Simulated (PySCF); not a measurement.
Species: 2,5-dimethyl-1,3,4-thiadiazole, C4H6N2S.
Structure used (GFN2-xTB), in Å, numbered top down from 1:
```
atom  x, y, z in Å
C1    -2.6470    0.0619    0.1573
C2    -1.1963   -0.0185   -0.1110
N3    -0.6722   -0.3153   -1.2415
N4     0.6546   -0.3270   -1.2476
C5     1.1942   -0.0395   -0.1220
C6     2.6484    0.0139    0.1342
S7     0.0072    0.2959    1.1369
H8    -2.9269   -0.6438    0.9383
H9    -3.1896   -0.1724   -0.7543
H10   -2.9146    1.0629    0.4928
H11    2.9380    1.0100    0.4661
H12    3.1791   -0.2321   -0.7813
H13    2.9208   -0.6955    0.9145
```

Method: TDDFT CAM-B3LYP/def2-SVPD, vertical, gas phase, core orbitals frozen in the response in PySCF 2.14.0, density-fitted response routines.

Transition dipole moments from the ground state, in atomic units and in the frame of the coordinates above (overall signs are arbitrary), for the states with f of 0.002 or more among the lowest 8:

```tsv
state	E (hartree)	μx	μy	μz
S2	0.2200	-1.044	0.009	0.006
S3	0.2252	0.008	0.046	0.172
S7	0.2481	0.001	0.187	-0.053
S8	0.2523	0.004	0.154	0.590
```

(1) What oscillator strength does each state have?

(2) What is the point group, and which symmetry does each of these states have?

(3) Which bond between heavy atoms lies closest to the direction of the S2 transition dipole?

(4) What angle do the transition dipoles of S2 and S8 make?

(5) What peak molar absorption coefficient would the strongest computed level give as a lone Gaussian band 0.5 eV wide at half height?

Results:

(1) f = (2/3) ΔE |μ|² with ΔE in hartree (27.2114 eV).

```csv
state,|μ|² (au),|μ| (D),f
S2,1.090,2.65,0.160
S3,0.032,0.45,0.005
S7,0.038,0.49,0.006
S8,0.372,1.55,0.063
```

(2) C2v. From a totally symmetric ground state, an allowed state transforms like the component of the dipole operator along its μ. Polarised along the twofold axis, so A1: S3 and S8. Polarised across the twofold axis, so B1 or B2: S2 and S7. Which of B1 and B2 hangs on the choice of axes; S2 takes one label and S7 the other.

(3) N3–N4, at 0° from it; next C1–C2 and C5–C6 at 10°.

(4) |cos θ| = |μa·μb| / (|μa| |μb|) = 0.00, so θ ≈ 90° (taken between 0 and 90°, since the signs are arbitrary).

(5) ε(max) = 2.175×10⁸ f / FWHM, with the width in cm⁻¹. S2: 2.175×10⁸ × 0.1599 / 4033 ≈ 8600 L mol⁻¹ cm⁻¹.

Timing: the TDDFT CAM-B3LYP/def2-SVPD run behind this (13 atoms in its input) took 26 s of wall time on one thread (processor not recorded).
